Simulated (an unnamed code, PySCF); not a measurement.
Molecule: Ga2 (charge 0, triplet). 
Structure (B3LYP-D3(BJ)/def2-TZVP (unnamed code) minimum search):
```
Ga
Ga 1 2.7391
```
Charge 0, spin multiplicity 3.

Total electronic energies in hartree. Cores are frozen in MP2, double hybrids, RPA and coupled cluster. Open shells: UHF or UKS. Spin-orbit coupling is left out. The frozen core is the preceding noble-gas configuration, with the filled d and f shells of earlier blocks. No relativistic terms. Basis-set limits of correlation are two-point, X^-3; Hartree-Fock from the larger set (for Q and 5 zeta extrapolated as (X+1)exp(-9√X)). [CCSD(T)-MP2]/basis is that difference in the basis named.

| level | program | energy (Eh) |
|---|---|---|
| HF/def2-QZVPP | unnamed code | ? |
| HF/CBS(cc-pVQZ,cc-pV5Z) | unnamed code | ? |
| RI-HF/aug-cc-pVTZ | unnamed code | -3846.55118 |
| BP86/def2-TZVPD | PySCF | -3850.19756 |
| r2SCANh-D4/def2-TZVPD | unnamed code + dftd4 | -3849.61705 |
| RI-MP2/def2-TZVPPD | unnamed code | -3846.56087 |
| CCSD/cc-pV5Z | unnamed code | ? |
| RI-MP2/CBS(cc-pVTZ,cc-pVQZ)+[CCSD(T)-MP2]/cc-pVDZ | unnamed code | -3846.6818 |
| CCSD(T)/CBS(cc-pVQZ,cc-pV5Z) | unnamed code | -3846.6775 |

### Question
Complete the blanks.

### Answer

- HF/def2-QZVPP, energy (Eh): -3846.55420
- HF/CBS(cc-pVQZ,cc-pV5Z), energy (Eh): -3846.5560
- CCSD/cc-pV5Z, energy (Eh): -3846.67033
